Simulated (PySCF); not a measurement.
Bonds: Hf1-C2 2.515 Å, Hf1-C3 2.520 Å, Hf1-C4 2.517 Å, Hf1-C5 2.517 Å, Hf1-C6 2.518 Å, Hf1-F12 1.919 Å, Hf1-F13 1.920 Å, Hf1-F14 1.920 Å, C2-C3 1.417 Å, C2-C6 1.418 Å, C3-C4 1.416 Å, C4-C5 1.419 Å, C5-C6 1.415 Å. C2 carries H7; C3 carries H8; C4 carries H9; C5 carries H10; C6 carries H11.

Geometry: PBE0-D3(BJ)/def2-SVP; GIAO absolute shieldings from PySCF 2.14, gas phase, scalar relativity only through the core potential, averaged over equivalent atoms.

At wB97X-D/pcSseg-1 (def2-TZVP on Hf) (201 basis functions, 48 s wall time on 1 thread of an Arm Neoverse V1, shared host):
```json
{"atoms": "C2/C3/C4/C5/C6", "σ (ppm)": "64.0"}
{"atoms": "H7/H8/H9/H10/H11", "σ (ppm)": "24.73"}
{"atoms": "F12/F13/F14", "σ (ppm)": "118.2"}
```

Problem. What do these become at PBE0/pcSseg-1 (def2-TZVP on Hf)?

Solution. 
| atoms | σ at PBE0/pcSseg-1 (def2-TZVP on Hf) | change |
| --- | --- | --- |
| C2/C3/C4/C5/C6 | 64.7 | +0.7 |
| H7/H8/H9/H10/H11 | 24.63 | -0.10 |
| F12/F13/F14 | 106.6 | -11.6 |

The largest change is at F12/F13/F14 (fluorine bonded to Hf). Cost: 201 basis functions, 65 s wall time on 1 thread of an Arm Neoverse V1, shared host.

Hf is described by an effective core potential, so it has no shielding of its own here; spin–orbit effects on the atoms bonded to it, which can be large, are absent, and the values of these neighbours are rough.
